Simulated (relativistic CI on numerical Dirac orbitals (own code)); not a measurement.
Computed by Dirac equation for one electron, model QED (radiative potential, 1s self-energy scaled to tabulated hydrogen-like ionisation energies) (own radial code, finite nucleus).

Configuration list: 1s, 2s, 2p, 3s, 3p, 3d, 4s, 4p, 4d, 4f, 5s, 5p, 5d, 5f, 5g, 6s, 6p, 6d. Levels of other configurations are missing.

Outline of the computed level scheme of Rg CXI. Lowest level of each configuration: 1s 2S_1/2 at 0 eV; 2p 2P°_1/2 at 153525 eV; 2s 2S_1/2 at 153876 eV; 3p 2P°_1/2 at 185982 eV; 3s 2S_1/2 at 186083 eV; 3d 2D_3/2 at 189556 eV; 4p 2P°_1/2 at 196761 eV; 4s 2S_1/2 at 196802 eV; 4d 2D_3/2 at 198235 eV.

Some strong electric-dipole decays among the lowest 14 levels: 2p 2P°_1/2 → 1s 2S_1/2 (1.0e+17 s⁻¹); 2p 2P°_3/2 → 1s 2S_1/2 (7.5e+16 s⁻¹); 3p 2P°_3/2 → 1s 2S_1/2 (2.3e+16 s⁻¹); 3p 2P°_1/2 → 1s 2S_1/2 (1.9e+16 s⁻¹); 3d 2D_3/2 → 2p 2P°_1/2 (1.0e+16 s⁻¹); 3d 2D_5/2 → 2p 2P°_3/2 (9.5e+15 s⁻¹); 4p 2P°_3/2 → 1s 2S_1/2 (9.4e+15 s⁻¹); 4p 2P°_1/2 → 1s 2S_1/2 (6.6e+15 s⁻¹).

Timing: a run of the calculation behind this took 1.6 s of wall time on one thread (processor not recorded).
